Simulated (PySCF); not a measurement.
**Dipole response of At⁻ (astatine, charge -1)**

[Rn], closed-shell 1S. Calculation: PySCF 2.14, in aug-cc-pVTZ-PP with one added diffuse shell each of d, f type with ECP60MDF (6s5p5d3f, 67 functions); a scalar-relativistic core potential. Coupled (time-dependent) response in atomic units; α is the mean over directions.

| method | mean α (bohr³) | C₆ (like pair) | S(−4) |
| --- | --- | --- | --- |
| UHF | 74.58 | 1157 | 1387 |
| PBE | 90.33 | 1452 | 2368 |
| PBE0 | 82.76 | 1309 | 1860 |
| r2SCAN0 | 81.18 | 1313 | 1660 |
| BHandHLYP | 78.93 | 1231 | 1650 |

S(−4) is the Cauchy moment in α(ω) = α(0) + S(−4) ω² + …

α(iu) at r2SCAN0:

```json
{"u (hartree)": "0", "α(iu) (bohr³)": "81.18"}
{"u (hartree)": "0.0500", "α(iu) (bohr³)": "77.30"}
{"u (hartree)": "0.100", "α(iu) (bohr³)": "68.18"}
{"u (hartree)": "0.200", "α(iu) (bohr³)": "48.90"}
{"u (hartree)": "0.300", "α(iu) (bohr³)": "35.39"}
{"u (hartree)": "0.500", "α(iu) (bohr³)": "20.60"}
{"u (hartree)": "0.750", "α(iu) (bohr³)": "12.24"}
{"u (hartree)": "1.00", "α(iu) (bohr³)": "8.181"}
{"u (hartree)": "1.50", "α(iu) (bohr³)": "4.515"}
{"u (hartree)": "2.00", "α(iu) (bohr³)": "2.927"}
{"u (hartree)": "3.00", "α(iu) (bohr³)": "1.553"}
{"u (hartree)": "5.00", "α(iu) (bohr³)": "0.6581"}
```

A single London oscillator, α(iu) = α/(1 + u²/ω²), gives C₆ = (3/4) ω α². Matching the computed C₆ needs ω = 4 × 1313 / (3 × 81.18²) = 0.266 hartree.

For an ion, C₆ is the dispersion term alone; charge-induced terms of lower order in 1/R come first.

Energies and moments cover only the electrons outside the core potential. Spin-orbit coupling, which splits the p, d and f shells strongly at this Z, is absent.
